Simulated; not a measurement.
Dispersion coefficients C6 (hartree bohr^6) between ground-configuration atoms and ions, from the Casimir-Polder integral (3/pi) of alpha_A(iw) alpha_B(iw). Calculated with a radial shooting solver on a logarithmic mesh with Libxc functionals: non-relativistic Kohn-Sham, LDA (Slater exchange, Perdew-Wang correlation), spin-polarised, spherical densities, point nucleus; open shells are filled with parallel spins first (spin-orbit coupling, left out, can overturn this in heavy ions). Response by self-consistent Sternheimer equations with the Hartree and adiabatic LDA kernel. For heavy and open-shell atoms this level of theory can miss by tens of per cent.

\begin{tabular}{lrrrrr}
C6 & Zr3+ & Br+ & Cl3+ & Co & As+ \\ \hline
Zr3+ & 23.12 &  &  &  &  \\
Br+ & 41.55 & 79.22 &  &  &  \\
Cl3+ & 16.26 & 30.26 & 11.69 &  &  \\
Co & 79.70 & 165.0 & 60.29 & 430.0 &  \\
As+ & 45.42 & 89.01 & 33.54 & 197.0 & 101.8 \\
\end{tabular}

Static polarisabilities (bohr^3): Zr3+ ([Kr] 4d1) 5.517, Br+ ([Ar] 3d10 4s2 4p4) 12.70, Cl3+ ([Ne] 3s2 3p2) 4.335, Co ([Ar] 3d7 4s2) 51.55, As+ ([Ar] 3d10 4s2 4p2) 16.73. The combination rule 2 Ca Cb / ((alpha_b/alpha_a) Ca + (alpha_a/alpha_b) Cb) gives 33.29 for As+-Cl3+, against 33.54 from the integral.

Run times: 5 timed runs behind this needed 0.31 to 0.77 s of wall time each (median 0.62 s), on one thread (processor not recorded).
